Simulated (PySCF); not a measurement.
# Substituent chemical shifts

Parent skeleton `[CH3:1][O:2][CH2:3][SiH2:4][CH:5]=[C:6]=[O:7]`; one hydrogen on atom 3 is replaced by X. Hydrogens on one atom are averaged.

Non-relativistic Hamiltonian, one conformer, fast rotation and ring inversion assumed for equivalent nuclei, isolated molecule. NMR shieldings at PBE0/pcSseg-1/GIAO; geometry from GFN2-xTB; PySCF 2.14.0 with density-fitted response routines.

Shifts are taken against calculated references (same method and geometry level): ¹³C (186.93 ppm) and ²⁹Si (349.16 ppm) and ¹H (31.72 ppm) vs TMS; H2O for ¹⁷O (336.08 ppm).

Parent (X = H): C1 65.5, O2 6.3, C3 64.5, Si4 -46.3, C5 -7.4, C6 182.6, O7 312.8, H(C1) 3.52, H(C3) 3.40 ppm. Effects are Δδ = δ(X) − δ(H), positive for deshielding.

Task: Order these by the shift of C5, most shielded first.
A. X = CN
B. X = iPr
C. X = OCH3

Result: C (-1.0 ppm), A (+0.6 ppm), B (+3.0 ppm).

Task: Order these by the shift of C3, most shielded first.
A. X = OCH3
B. X = CN
C. X = OSiH3
D. X = C2H5
E. X = SCH3
F. X = C(S)CH3

Result: B (-5.1 ppm), D (+12.1 ppm), E (+16.3 ppm), F (+35.3 ppm), C (+37.0 ppm), A (+40.0 ppm).

Unscaled 17O shifts of doubly bonded oxygen tend to come out too high, by tens of ppm or more. Experimental scales use liquid or dissolved standards, which lie at an offset from isolated H2O (liquid H2O: subtract about 36 ppm).

Time and hardware: 8 timed runs behind this (PBE0/pcSseg-1 NMR shielding; inputs of 15 to 24 atoms) needed 37 s to 1.9 min of wall time each (median 91 s), on one thread of Arm Neoverse N1. The hosts were shared, so the times are rough.
